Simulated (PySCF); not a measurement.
`C[C@@H](Cl)C(Cl)=C=S`, C₄H₄Cl₂S

Cartesian coordinates in Å; atom numbers follow the order of the lines, from 1:
```xyz
11

C    -0.750   -1.017   -0.474
C    -0.689    0.384    0.107
Cl   -1.353    0.346    1.796
C     0.694    0.940    0.153
Cl    0.826    2.685    0.250
C     1.797    0.244    0.212
S     3.117   -0.574    0.222
H    -0.138   -1.700    0.110
H    -1.776   -1.374   -0.468
H    -0.383   -1.003   -1.498
H    -1.340    1.071   -0.437
```

The calculation used quadratic response CAM-B3LYP/aug-cc-pVDZ first hyperpolarisability, Taylor convention, gas phase in PySCF 2.14.0. Geometry: GFN2-xTB.

(1) Give the tensor of the static β(0;0,0) in the axes of these coordinates.

Results:

(1) In au, Taylor convention; rows are the first index (the induced dipole):
```csv
,xx,yy,zz,xy,xz,yz
x,+18.3,-59.8,-38.0,+82.4,-27.2,-3.3
y,+82.4,+57.6,+28.1,-59.8,-3.3,-3.9
z,-27.2,-3.9,+13.8,-3.3,-38.0,+28.1
```
Norm of βᵢ = ⅓ Σⱼ (βᵢⱼⱼ + βⱼᵢⱼ + βⱼⱼᵢ): 186.8 au, hyper-Rayleigh value 82.8 au.

The PySCF run behind this (11 atoms in its input) took 39 s (wall time) on one thread of Arm Neoverse V2, with a peak memory of 0.9 GiB. The host was shared with other jobs.
